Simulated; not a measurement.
All-electron atom: Mg II in [Ne] 3s1 (the NIST ground configuration).

All-electron calculation, Dirac Kohn-Sham, PBE, spin-unpolarised, spherical densities, point nucleus. Program: a radial shooting solver on a logarithmic mesh with Libxc functionals.

Energy parts (hartree):
| part | energy |
|---|---|
| total | -199.98743 |
| kinetic | 200.29383 |
| electron-nucleus | -476.30869 |
| Hartree | 92.17695 |
| exchange-correlation | -16.14952 |

Orbitals (lengths in bohr, moments of r in powers of bohr; <r^-3> diverges for s and p1/2):
[
 {"orbital": "1s1/2", "occ.": "2", "eigenvalue (hartree)": "-46.62756", "<r^-3>": "-", "<1/r>": "11.63"},
 {"orbital": "2s1/2", "occ.": "2", "eigenvalue (hartree)": "-3.26737", "<r^-3>": "-", "<1/r>": "2.103"},
 {"orbital": "2p1/2", "occ.": "2", "eigenvalue (hartree)": "-2.05294", "<r^-3>": "-", "<1/r>": "1.964"},
 {"orbital": "2p3/2", "occ.": "4", "eigenvalue (hartree)": "-2.04231", "<r^-3>": "25.49", "<1/r>": "1.956"},
 {"orbital": "3s1/2", "occ.": "1", "eigenvalue (hartree)": "-0.41813", "<r^-3>": "-", "<1/r>": "0.4776"}
]

The highest occupied level is 3s1/2 at -11.378 eV. For comparison, the ionisation energy in NIST's Atomic Spectra Database is 15.035 eV (measured). In exact Kohn-Sham theory the highest level is minus the ionisation energy, but local and semilocal functionals leave it too shallow, through self-interaction and a potential that decays too fast; potentials with the right tail come closer.

Run on one thread of a shared host, so times are rough (Arm Neoverse V2): 0.05 s of CPU time, 0.05 s wall, 14 iterations on 2476 mesh points.

Beside tabulated values, note that spin-unpolarised runs miss the spin-polarisation part of the exchange energy of open shells.
